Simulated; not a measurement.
The numbers below are computed, except where a source is named.
Species: neutral gadolinium. Configuration: [Xe] 4f7 6s2 6d1 (not the ground configuration). Code: a radial shooting solver on a logarithmic mesh with Libxc functionals. Model: Dirac Kohn-Sham, BLYP, spin-unpolarised, spherical densities, point nucleus; open shells fill j = l - 1/2 first.

Normalised radial functions P(r) = r R(r) (large component), r in bohr:

r	5s1/2	6d5/2
0.001843	0.0707	0.0000
0.00218	0.0800	0.0000
0.002579	0.0901	0.0000
0.003051	0.1010	0.0000
0.003638	0.1129	0.0000
0.004304	0.1244	0.0000
0.005091	0.1358	0.0000
0.006071	0.1467	0.0001
0.007182	0.1553	0.0001
0.008496	0.1610	0.0001
0.01013	0.1622	0.0002
0.01198	0.1573	0.0004
0.01418	0.1444	0.0006
0.01677	0.1217	0.0009
0.02	0.0860	0.0014
0.02365	0.0397	0.0022
0.02798	-0.0177	0.0033
0.03337	-0.0863	0.0049
0.03947	-0.1536	0.0072
0.04669	-0.2128	0.0102
0.05568	-0.2524	0.0144
0.06586	-0.2543	0.0193
0.07791	-0.2088	0.0250
0.09216	-0.1116	0.0310
0.1099	0.0361	0.0365
0.13	0.1935	0.0397
0.1538	0.3234	0.0392
0.1834	0.3756	0.0329
0.2169	0.3054	0.0202
0.2566	0.1132	0.0015
0.306	-0.1694	-0.0219
0.362	-0.4224	-0.0433
0.4282	-0.5512	-0.0580
0.5065	-0.4798	-0.0608
0.604	-0.1868	-0.0478
0.7145	0.2216	-0.0209
0.8452	0.6300	0.0159
1.008	0.9309	0.0579
1.192	1.0299	0.0939
1.41	0.9487	0.1193
1.682	0.7356	0.1292
1.989	0.4950	0.1201
2.353	0.2860	0.0926
2.784	0.1404	0.0480
3.319	0.0549	-0.0139
3.927	0.0181	-0.0823
4.645	0.0047	-0.1531
5.539	0.0009	-0.2213
6.552	0.0001	-0.2736
7.751	0.0000	-0.3096
9.242	0.0000	-0.3260
10.93	0.0000	-0.3115
12.93	0.0000	-0.2672
15.3	0.0000	-0.2040
18.24	0.0000	-0.1344
21.58	0.0000	-0.0783
25.53	0.0000	-0.0391
30.44	0.0000	-0.0157
36.01	0.0000	-0.0053

5s1/2: eigenvalue -55.071 eV, 4 radial nodes at r = 0.0266, 0.106, 0.276, 0.654 bohr, <r> = 1.33 bohr, 90 % of the charge inside 1.91 bohr. 6d5/2 (empty): eigenvalue -0.555 eV, 3 radial nodes at r = 0.260, 0.789, 3.20 bohr, <r> = 10.9 bohr, 90 % of the charge inside 16.4 bohr.

The run behind this took 0.19 s of wall time on one thread (processor not recorded).
